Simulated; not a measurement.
Results of a calculation; reference values are marked as such.
Species: the nobelium ion No15+. Configuration: [Hg] 5f7 (the NIST ground configuration).

Code: a radial shooting solver on a logarithmic mesh with Libxc functionals. Model: Dirac Kohn-Sham, relativistic LDA (MacDonald-Vosko exchange, VWN5 correlation), spin-unpolarised, spherical densities, finite nucleus; open shells fill j = l - 1/2 first; Fermi nuclear charge, rms radius 5.9 fm (estimated from 0.836 A^(1/3) + 0.57 fm).

Energy parts (hartree):
| part | energy |
|---|---|
| total | -36572.8370 |
| kinetic | 47515.2824 |
| electron-nucleus | -96126.9788 |
| Hartree | 12490.5691 |
| exchange-correlation | -451.7097 |

Orbitals (lengths in bohr, moments of r in powers of bohr; <r^-3> diverges for s and p1/2; r(90%) holds 90 % of the orbital's charge):
orbital	occ.	eigenvalue (hartree)	<r^-3>	<1/r>	r(90%)
1s1/2	2	-5457.628	-	148.4	0.0219
2s1/2	2	-1071.236	-	38.52	0.0768
2p1/2	2	-1038.924	-	38.59	0.0658
2p3/2	4	-804.7872	51150	25.62	0.0812
3s1/2	2	-287.2444	-	13.83	0.187
3p1/2	2	-272.0774	-	13.77	0.179
3p3/2	4	-216.5980	13300	10.31	0.207
3d3/2	4	-192.8548	2399	10.22	0.184
3d5/2	6	-182.2863	1728	9.605	0.192
4s1/2	2	-85.18608	-	5.944	0.388
4p1/2	2	-78.04827	-	5.843	0.388
4p3/2	4	-62.80255	3722	4.654	0.442
4d3/2	4	-51.56330	645.5	4.489	0.442
4d5/2	6	-48.86773	450.6	4.270	0.457
4f5/2	6	-33.98873	118.6	4.044	0.447
4f7/2	8	-33.22560	109.3	3.962	0.454
5s1/2	2	-27.82921	-	2.736	0.766
5p1/2	2	-24.80558	-	2.630	0.790
5p3/2	4	-20.65833	1014	2.180	0.897
5d3/2	4	-16.17301	156.7	1.988	0.975
5d5/2	6	-15.52974	108.2	1.905	1.01
5f5/2	6	-10.27469	21.07	1.578	1.21
5f7/2	1	-10.14247	19.34	1.551	1.22
6s1/2	2	-11.68364	-	1.316	1.46
6p1/2	0	-10.53580	-	1.243	1.54
6p3/2	0	-9.38681	290.4	1.085	1.71
7s1/2	0	-6.49537	-	0.7685	2.45

The highest occupied level is 5f7/2 at -275.99 eV. The configuration is held as typed, so some empty levels lie below it. Summed over all electrons, <r^2> = 19.98 bohr^2, which gives a Langevin (diamagnetic) susceptibility term of -15.8 x 10^-6 cm^3/mol. The density falls to 0.001 e/bohr^3 at r = 2.12 bohr. The electron density at the nucleus is 1.42e+07 e/bohr^3.

Time and hardware: the calculation behind this took 0.17 s of wall time on one thread (processor not recorded).
